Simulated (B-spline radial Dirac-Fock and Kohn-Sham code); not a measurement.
**Magnetic form factor of the 4f shell of Md⁵¹⁺**

System: Md⁵¹⁺, [Kr] 4d10 4f4.

These are calculated numbers from a radial B-spline solver; the model is Dirac-Fock orbitals of the configuration average with a finite nucleus. ⟨j_K⟩ is the integral of the 4f radial density with the spherical Bessel function j_K(4πsr), s = sin θ/λ.

Hund's rules give S = 2, L = 6, J = 4 for 4f4, so g = 0.600, and the dipole approximation is F = ⟨j0⟩ + C₂⟨j2⟩ with C₂ = (2 − g)/g = 2.333.

```
s (Å⁻¹)    ⟨j0⟩    ⟨j2⟩    ⟨j4⟩    ⟨j6⟩  F (dipole)
      0  1.0000  0.0000  0.0000  0.0000      1.0000
   0.06  0.9979  0.0008  0.0000  0.0000      0.9999
   0.07  0.9972  0.0011  0.0000  0.0000      0.9998
   0.09  0.9953  0.0019  0.0000  0.0000      0.9997
    0.1  0.9942  0.0023  0.0000  0.0000      0.9996
   0.13  0.9903  0.0039  0.0000  0.0000      0.9993
   0.15  0.9870  0.0052  0.0000  0.0000      0.9991
   0.19  0.9793  0.0082  0.0000  0.0000      0.9985
   0.23  0.9698  0.0120  0.0001  0.0000      0.9978
   0.28  0.9555  0.0176  0.0001  0.0000      0.9967
   0.34  0.9351  0.0256  0.0003  0.0000      0.9949
   0.42  0.9026  0.0382  0.0006  0.0000      0.9916
   0.51  0.8595  0.0545  0.0012  0.0000      0.9867
   0.62  0.7991  0.0768  0.0026  0.0001      0.9782
   0.75  0.7193  0.1050  0.0052  0.0002      0.9642
   0.92  0.6071  0.1419  0.0107  0.0005      0.9381
   1.12  0.4731  0.1807  0.0205  0.0014      0.8947
   1.37  0.3177  0.2157  0.0373  0.0039      0.8211
```

Radial moments of the shell: ⟨r²⟩ = 0.07861, ⟨r⁴⟩ = 0.009724, ⟨r⁶⟩ = 0.001745 in powers of bohr.
